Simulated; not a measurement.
Reactions of `N=C(F)[SiH2][GeH3]`.

Computed with an electronic-structure code on PBE0-D4/def2-TZVP structures; ΔE is electronic, products minus reactants. CBS: MP2 limit from def2 TZ/QZ plus the TZ coupled-cluster correction, frozen cores. This one scheme is used for every species, atoms too. For atomizations the MP2-based limit and the directly extrapolated one differ by several kJ/mol either way, and by 10 to 25 for some Ge, Se and Sn compounds, so smaller differences from it don't rank the levels. DFT in def2-TZVPP. No spin–orbit coupling; open shells (•) take unrestricted orbitals. Spin–orbit coupling would lower the free atoms: a little for C, F, Si; clearly for Ge. def2 core potentials past Kr. For Ge, I outer-core shells are correlated without core-valence functions, so the limit isn't a true one: a few kJ/mol of doubt a bond, and 10 to 20 or more in all where bonds break to atoms. Scalar relativity is left out up to krypton. One conformer a species, not always the lowest. Close contacts that the SMILES don't draw, and that count in the energies: H···Al 2.01 Å in `[AlH2][SiH2][SiH2][SiH3]`.

| reaction | ωB97X-V (kJ/mol) | PBE-D4 (kJ/mol) | CCSD/CBS(def2) (kJ/mol) |
| --- | --- | --- | --- |
| `N=C(F)[SiH2][GeH3]` → `F[SiH]1C[N]1[GeH3]` | -160 | -133 | -173 |
| `N=C(F)[SiH2][GeH3]` + CH₄ → `C[SiH2][GeH3]` + `N=CF` | 0 | 5 | -2 |
| `N=C(F)[SiH2][GeH3]` → `F[SiH]1C[NH][GeH2]1` | -181 | -165 | -194 |
| `N=C(F)[SiH2][GeH3]` → C• + F• + Ge• + 6 H• + N• + Si• | 3606 | 3644 | 3515 |
| `N=C(F)[SiH2][GeH3]` + HI → `[GeH3][I]` + `N=C(F)[SiH3]` | -64 | -53 | -65 |
| `N=C(F)[SiH2][GeH3]` + H₂ → `N=C(F)[SiH3]` + GeH₄ | -5 | 10 | -5 |
| `N=C(F)[SiH2][GeH3]` + `C=CC(=C)O` → `C=C[SiH2][GeH3]` + `C=C(O)C(=N)F` | 3 | 8 | 5 |
| `N=C(F)[SiH2][GeH3]` + `C=N` → `C=N[SiH2][GeH3]` + `N=CF` | -38 | -34 | -41 |
| `N=C(F)[SiH2][GeH3]` + HCl → `N=C(F)Cl` + `[SiH3][GeH3]` | 43 | 38 | 52 |
| `N=C(F)[SiH2][GeH3]` + `[AlH2][SiH2][SiH2][SiH3]` → `[SiH3][SiH2][SiH2][SiH2][GeH3]` + `N=[C](F)[AlH2]` | -6 | 5 | -7 |

(1) Give the CCSD(T)/CBS values in the same order. (Best estimate.)

Largest T1 diagnostic: 0.014, for `[AlH2][SiH2][SiH2][SiH3]`.

Results:

(1) Computed: -169, 1, -191, 3577, -63, 0, 6, -39, 51, -5 kJ/mol.

Wall times of runs on species here (2 to 17 atoms): PBE-D4/def2-TZVPP single point (22 runs), 0.1 to 3.8 s each on 2 to 4 threads, plus one NVIDIA H100 GPU for one of the runs; wB97X-V/def2-TZVPP single point (22 runs), 0.15 to 13 s each on 2 to 4 threads, plus one NVIDIA H100 GPU for one of the runs; CCSD(T)/def2-TZVPP single point (22 runs), 0.1 s to 6.2 min each on 2 to 4 threads, plus one NVIDIA H100 GPU for 2 of the runs; PBE0-D4/def2-TZVP vibrational analysis (16 runs), 0.15 s to 4 min each on 2 to 4 threads. They ran on various AMD EPYC, Arm Neoverse and Intel Xeon processors (where recorded). Some hosts and some GPUs were shared, so the times are rough. The program was a development build.
